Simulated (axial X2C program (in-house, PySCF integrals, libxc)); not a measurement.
# Testing model relations on RaH⁺

A bond curve at the CCSD(T) level, two-component, was computed with an axial X2C code built on PySCF integrals (basis Ra dyall-cv3z [15s17p11d7f1g], H dyall-v3z [6s2p1d] (cores contracted in-house)) for the state Ω = 0 (closed shell). Its fit gives Re = 2.2367 Å, ωe = 1300.0 cm⁻¹, ωexe = 14.7 cm⁻¹ and αe = 6.012e-02 cm⁻¹; the masses are 226.0254 and 1.0078 u. Two-component means X2C with spin–orbit coupling and atomic mean-field Coulomb and Gaunt terms.

Correlated methods: 10 electrons correlated (number of frozen shells: Ra 5 s, 4 p, 3 d, 1 f; H none), 234 virtual spin orbitals or spinors in MP2, 90 natural virtuals in coupled cluster.

(1) Find the reduced mass, Be and the force constant.

(2) Give B0, the J = 1←0 line in GHz and the most populated J at 300 K (kT = 208.5 cm⁻¹).

(3) Where do the fundamental and the first overtone lie?

(4) Scale the constants to the deuteride (D 2.0141 u) within the Born–Oppenheimer picture.

(5) Estimate De from a Morse curve and compare with the computed well depth of 2.010 eV to Ra+ + H.

The state is a single determinant with fixed occupations, the lowest that a limited PBE0 search found. Dissociation energies refer to the lowest single-determinant-based atoms at the same level and basis. Coupled cluster ran in a truncated set of natural virtual spinors; the MP2 energy of the rest was added. (T) has no such correction and the atoms are truncated less, which lowers De at CCSD(T) by a hundredth of an eV or more.

## Answers

(1) From the CCSD(T) values: μ = 1.0033 u. Be = 16.8576/(μ Re²) = 3.358 cm⁻¹. k = 5.8918×10⁻⁷ μ ωe² = 0.999 mdyn/Å.

(2) B0 = Be − αe/2 = 3.328 cm⁻¹; 2B0 = 199.6 GHz; J(max) ≈ √(kT/2B0) − 1/2 = 5.1, so J = 5.

(3) ν(1←0) = ωe − 2ωexe = 1270.6 cm⁻¹; ν(2←0) = 2ωe − 6ωexe = 2511.8 cm⁻¹.

(4) ρ = √(μH/μD) = 0.7089; ωe = 921.6, ωexe = 7.39, Be = 1.688 cm⁻¹; the zero-point energy falls by 187 cm⁻¹.

(5) De(Morse) = ωe²/(4ωexe) = 3.563 eV against 2.010 eV computed, a ratio of 1.77. The extrapolation overshoots: the well softens faster than a Morse curve, or the lowest atomic limit lies below the one to which the curve heads.

The run behind this (2 atoms in its input) took 21 s (wall time) on one thread of AMD EPYC 7B13 (Zen 3). The host was shared with other jobs, which can slow a run.
